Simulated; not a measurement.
Q: All-electron atom: U II in [Rn] 5f3 7s2 (the NIST ground configuration). Calculated with a radial shooting solver on a logarithmic mesh with Libxc functionals: non-relativistic Kohn-Sham, PBE, spin-polarised, spherical densities, point nucleus; open shells are filled with parallel spins first (spin-orbit coupling, left out, can overturn this in heavy ions); relativity is left out, which matters for an element this heavy. Some entries of the table are withheld. Estimate them.

orbital  occ.  eigenvalue (eV)  <1/r> (bohr^-1)  r(max) (bohr)
1s down     1        -100460.4            91.44        0.01091
1s up       1        -100460.4            91.44        0.01091
2s up       1        -17425.15            21.68        0.05905
2s down     1        -17425.12            21.68        0.05905
2p up       3        -16858.27            21.73        0.04570
2p down     3        -16858.26            21.73        0.04570
3s up       1        -4394.052            8.535         0.1596
3s down     1        -4393.655            8.535         0.1596
3p up       3        -4116.940            8.500         0.1495
3p down     3        -4116.577            8.500         0.1495
3d up       5        -3599.310            8.450         0.1166
3d down     5        -3599.048            8.451         0.1166
4s up       1        -1112.083            3.863         0.3482
4s down     1        -1111.938            3.862         0.3482
4p up       3        -984.3141            3.786         0.3449
4p down     3        -984.1585            3.786         0.3449
4d up       5        -746.2057            3.635         0.3324
4d down     5        -746.0149            3.635         0.3325
4f up       7        -416.6196            3.396         0.2824
4f down     7        -416.3099            3.396         0.2825
5s up       1        -248.9593            1.786         0.7180
5s down     1        -247.4805            1.790         0.7172
5p up       3        -199.7353            1.697         0.7405
5p down     3        -198.1511            1.701         0.7395
5d up       5        -113.9261            1.495         0.7975
5d down     5        -112.1318            1.499         0.7959
6s up       1         -44.3485              (1)            (2)
6s down     1         -42.9742              (3)            (4)
6p up       3         -30.4052              (5)          1.679
6p down     3         -29.3015              (6)          1.692
5f up       3         -18.5089            1.022         0.9962
5f down     0         -16.6907            1.013         0.9943
7s up       1          -8.8787           0.3011          3.737
7s down     1          -8.7234           0.2972          3.789

A: 
(1) 6s up <1/r> (bohr^-1): 0.7711
(2) 6s up r(max) (bohr): 1.536
(3) 6s down <1/r> (bohr^-1): 0.7626
(4) 6s down r(max) (bohr): 1.545
(5) 6p up <1/r> (bohr^-1): 0.6857
(6) 6p down <1/r> (bohr^-1): 0.6758

Run time: the calculation behind this took 0.28 s of wall time on one thread (processor not recorded).
